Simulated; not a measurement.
A set of 12 reactions (redistribution), with CCSD(T)/CBS values in kJ/mol:

```tsv
reaction	ΔE
`[NH2][Al]([OH])[SiH3]` + `C=C[Si](O)(Cl)OC` → `C[O][Al]([OH])[SiH3]` + `C=C[Si](N)(O)Cl`	8.9
`[F][In]([F])[Br]` + `[NH2][Ge][Cl]` → `[F][In]([F])[Cl]` + `[NH2][Ge][Br]`	13.8
`C=C[Te][SiH3]` + `C[SiH2][SiH]1B[SiH2]1` → `C=C[Te][SiH2]C` + `[SiH3][SiH]1B[SiH2]1`	-7.4
`N[Si](Cl)(Cl)Cl` + `C[O][Ge][NH2]` → `N[Si](N)(Cl)Cl` + `C[O][Ge][Cl]`	-47.4
`[SiH3][Si]1(Cl)CN1` + `C1[SiH2]S1` → `Cl[SiH]1CN1` + `[SiH3][SiH]1CS1`	-0.9
`[F][In]([F])[Br]` + `[NH]=[V]([NH2])([Cl])[Cl]` → `[NH2][In]([F])[Br]` + `[NH]=[V]([F])([Cl])[Cl]`	-3.9
`C=C[CH2][Al]([F])[Cl]` + `C#C[CH](Cl)[SnH3]` → `C=C[CH2][Al]([Cl])[Cl]` + `C#C[CH](F)[SnH3]`	57.9
`[NH2][SnH2][NH2]` + `COBS` → `C[O][SnH2][NH2]` + `NBS`	-13.9
`[NH2][GeH]([OH])[CH2]F` + `FB(F)S` → `[OH][GeH]([SH])[CH2]F` + `NB(F)F`	-91.2
`CB[SiH2]O` + `CO[SiH]([SiH3])S` → `CB[SiH](O)[SiH3]` + `CO[SiH2]S`	6.4
`C[N](C)[Hf]([NH2])([OH])[Cl]` + `C#C[SiH](F)OC` → `C#[C][Hf]([OH])([Cl])[N](C)C` + `CO[SiH](N)F`	-7.8
`[NH2][Al]([OH])[SiH3]` + `[F][InH2]` → `[SiH3][InH2]` + `[NH2][Al]([OH])[F]`	-123.6
```

Isolated molecules relaxed with PBE0-D4/def2-TZVP; ΔE leaves out vibrations. CCSD(T)/CBS adds triple-zeta CCSD(T) − MP2 to the extrapolated MP2 energy (def2 sets, frozen cores). This one scheme is used for every species. Functionals use def2-TZVPP. B3LYP here is the variant with VWN-RPA as its local correlation; programs differ in this. def2 core potentials past Kr. For Br, Ge, Hf, In, Sn, Te, V outer-core shells are correlated without core-valence functions, which leaves a few kJ/mol of doubt a bond. Scalar relativity is left out up to krypton. One conformer a species, not always the lowest.

(1) Give the mean, mean absolute and largest difference (level minus CCSD(T)/CBS, kJ/mol) for: PBE-D4, r2SCAN-D4, ωB97X-V, B2PLYP, PBE, PBE0, B3LYP, MP2/def2-TZVPP, SCS-MP2/def2-TZVPP, CCSD/def2-TZVPP, HF/def2-QZVPP, SCS-MP2/def2-QZVPP, HF/CBS(def2), MP2/CBS(def2). (Best estimate.)

The largest T1 diagnostic in the set is 0.031, for `[NH]=[V]([F])([Cl])[Cl]` (customary mark 0.02).

CCSD(T)/CBS is a level of theory with its own doubt, and the functionals carry their triple-zeta basis error, so these figures describe this set and don't rank the functionals.

Answers

(1) The program gave:
| level | mean | mean absolute | largest |
| --- | --- | --- | --- |
| PBE-D4 | -1.3 | 5.6 | 17.5 |
| r2SCAN-D4 | -2.5 | 3.7 | -13.2 |
| ωB97X-V | -1.3 | 3.1 | -12.3 |
| B2PLYP | -1.7 | 2.0 | -4.9 |
| PBE | -1.6 | 5.7 | 17.4 |
| PBE0 | -2.8 | 4.1 | -13.6 |
| B3LYP | -2.9 | 4.3 | -11.3 |
| MP2/def2-TZVPP | 0.8 | 3.9 | 14.8 |
| SCS-MP2/def2-TZVPP | 0.5 | 2.6 | 9.2 |
| CCSD/def2-TZVPP | -1.9 | 2.9 | -9.8 |
| HF/def2-QZVPP | -4.8 | 5.6 | -14.0 |
| SCS-MP2/def2-QZVPP | 1.1 | 2.5 | 12.0 |
| HF/CBS(def2) | -4.8 | 5.6 | -13.6 |
| MP2/CBS(def2) | 1.7 | 3.7 | 19.0 |

Wall-clock times of runs on species here (4 to 16 atoms): PBE-D4/def2-TZVPP single point (46 runs), 0.6 to 16 s each on 2 to 4 threads, plus one NVIDIA H100 GPU for 5 of the runs; wB97X-V/def2-TZVPP single point (46 runs), 1.6 to 25 s each on 2 to 4 threads, plus one NVIDIA H100 GPU for 5 of the runs; MP2/def2-QZVPP single point (43 runs), 3.2 to 96 s each on 2 to 4 threads, plus one NVIDIA H100 GPU for 5 of the runs; PBE0-D4/def2-TZVP vibrational analysis (38 runs), 18 s to 10 min each on 2 to 4 threads, plus one NVIDIA H100 GPU for 4 of the runs. They ran on various AMD EPYC, Arm Neoverse and Intel Xeon processors (where recorded). Some hosts and some GPUs were shared, so the times are rough. The program was a development build.
